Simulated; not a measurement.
Values are calculated unless marked as measured or tabulated.
All-electron atom: the polonium ion Po+ in [Hg] 6p3.

Level of theory: Dirac Kohn-Sham, BLYP, spin-unpolarised, spherical densities, point nucleus; open shells fill j = l - 1/2 first (a radial shooting solver on a logarithmic mesh with Libxc functionals).

Energy parts (hartree):
part                       energy
total                 -22248.6392
kinetic                26153.4837
electron-nucleus      -56496.7237
Hartree                 8502.6307
exchange-correlation    -408.0298

Orbitals (lengths in bohr, moments of r in powers of bohr):
orbital  occ.  eigenvalue (hartree)   <1/r>
1s1/2       2             -3422.477   105.4
2s1/2       2             -617.3376   26.16
2p1/2       2             -593.3331   26.09
2p3/2       4             -503.0142   20.52
3s1/2       2             -150.0028   9.581
3p1/2       2             -139.1641   9.485
3p3/2       4             -118.8719   8.026
3d3/2       4             -101.2079   7.927
3d5/2       6             -96.92419   7.608
4s1/2       2             -35.08344   4.078
4p1/2       2             -30.35310   3.966
4p3/2       4             -25.31757   3.462
4d3/2       4             -17.64893   3.269
4d5/2       6             -16.70983   3.157
4f5/2       6              -6.73506   2.836
4f7/2       8              -6.51537   2.793
5s1/2       2              -6.57226   1.721
5p1/2       2              -4.90712   1.601
5p3/2       4              -3.90704   1.415
5d3/2       4              -1.56690   1.143
5d5/2       6              -1.44031   1.101
6s1/2       2              -0.88997  0.6384
6p1/2       2              -0.53164  0.5258
6p3/2       1              -0.43117  0.4583

The highest occupied level is 6p3/2 at -11.733 eV. Summed over all electrons, <r^2> = 61.56 bohr^2, which gives a Langevin (diamagnetic) susceptibility term of -48.8 x 10^-6 cm^3/mol. For comparison, the ionisation energy in NIST's Atomic Spectra Database is 19 eV (semi-empirical). In exact Kohn-Sham theory the highest level is minus the ionisation energy, but local and semilocal functionals leave it too shallow, through self-interaction and a potential that decays too fast; potentials with the right tail come closer.

Beside tabulated values, note that spin-unpolarised runs miss the spin-polarisation part of the exchange energy of open shells.

The calculation behind this took 0.21 s on one thread (processor not recorded).
